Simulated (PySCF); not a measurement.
trans-dichloroethylene (C2H2Cl2), singlet, geometry from GFN2-xTB; DF-MP2/def2-SVP (PySCF).

Starting point, a job that works:

Here is a job for PySCF.
```python
from pyscf import gto, scf, mp

mol = gto.M(
    atom='''
Cl    2.10612251    0.34304645    0.03192064
C     0.54917716   -0.36945412   -0.00152813
C    -0.54917716    0.36945412    0.00152813
Cl   -2.10612251   -0.34304645   -0.03192064
H     0.54621071   -1.44774732   -0.02471098
H    -0.54621071    1.44774732    0.02471098
''',
    basis='def2-svp',
    verbose=4,
)

mf = scf.RHF(mol)
mf = mf.density_fit(auxbasis='def2-universal-jkfit')
mf.kernel()

pt = mp.MP2(mf, frozen=12)
pt.kernel()
print('E(MP2) = %.10f' % pt.e_tot)
```

It converges to -996.04474 Eh.

Edit:
```diff
-pt = mp.MP2(mf, frozen=12)
+pt = mp.MP2(mf)
 pt.kernel()
+pt.frozen = 12
 print('E(MP2) = %.10f' % pt.e_tot)
```

Task: What happens when this is run?

Result: frozen was set behind kernel(). The run ends without an error, but with the wrong result: -996.06814 Eh against -996.04474 Eh for the correct input (-14.68 kcal/mol). Signs: MP2 correlation energy -0.5553 Eh in place of -0.5319 Eh.

Edit:
```diff
-pt = mp.MP2(mf, frozen=12)
-pt.kernel()
+pt = mp.MP2(mf)
+pt.kernel(12)
 print('E(MP2) = %.10f' % pt.e_tot)
```

Task: What does the program do after this edit?

Result: The core count was passed to kernel() in place of the constructor. The run ends without an error, but with the wrong result: -996.06814 Eh against -996.04474 Eh for the correct input (-14.68 kcal/mol). Signs: MP2 correlation energy -0.5553 Eh in place of -0.5319 Eh.

Edit:
```diff
-pt = mp.MP2(mf, frozen=12)
+pt = mf.MP2(frozen=12)
 pt.kernel()
```

Task: What does the program do after this edit?

Result: frozen was passed through mf.MP2(...) on a density-fitted mean field. The run ends without an error, but with the wrong result: -996.06814 Eh against -996.04474 Eh for the correct input (-14.68 kcal/mol). Signs: MP2 correlation energy -0.5553 Eh in place of -0.5319 Eh.

Edit:
```diff
-pt = mp.MP2(mf, frozen=12)
+pt = mp.MP2(mf, frozen=[1, 2, 3, 4, 5, 6, 7, 8, 9, 10, 11, 12])
 pt.kernel()
```

Task: What does the program do after this edit?

Result: The frozen orbitals were listed from 1, but PySCF counts from 0. The run ends without an error, but with the wrong result: -995.99947 Eh against -996.04474 Eh for the correct input (28.41 kcal/mol). Signs: MP2 correlation energy -0.4866 Eh in place of -0.5319 Eh.
